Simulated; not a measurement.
Two isomers of C4H10Si: A = `C[Si]C(C)C`, B = `C[SiH]1CCC1`.

Gas-phase electronic energies from the program, PBE0-D4/def2-TZVP geometries. CBS: MP2 limit from def2 TZ/QZ plus the TZ coupled-cluster correction, frozen cores. Functionals use def2-TZVPP. B3LYP here is the variant with VWN-RPA as its local correlation; programs differ in this. One conformer a species, not always the lowest.

Q: Which isomer does CCSD(T)/CBS put lower? Give the gap. (Estimate.)

A: The calculation gave: B, by 127.4 kJ/mol.

Q: Give E(B) − E(A) in kJ/mol with ωB97M-V, CCSD/def2-TZVPP, B3LYP, PBE-D4, B3LYP-D4, HF/def2-TZVPP, CCSD(T)/def2-TZVPP. (Best estimate.)

A: Computed: ωB97M-V -127.3, CCSD/def2-TZVPP -124.8, B3LYP -123.3, PBE-D4 -127.1, B3LYP-D4 -118.8, HF/def2-TZVPP -130.1, CCSD(T)/def2-TZVPP -124.7. None reverses the order clearly.

Largest T1 diagnostic: 0.011.

The D4 term adds +4.5 kJ/mol with B3LYP and +2.4 kJ/mol with PBE0; it sums over pairs of atoms, weighted by their polarisabilities, and B3LYP, whose exchange is more repulsive, gets the larger term. From PBE to PBE0 (25 % exact exchange), in def2-TZVPP and without D4, E(B) − E(A) moves by −9.4 kJ/mol.

Wall-clock times of runs on species here (15 atoms): PBE-D4/def2-TZVPP single point (2 runs), 1.4 to 3.8 s each; CCSD(T)/def2-TZVPP single point (2 runs), 3.5 to 18 min each. They ran on 4 threads of AMD EPYC 9B45 or Arm Neoverse V1. The hosts were shared, so the times are rough. The program was a development build.
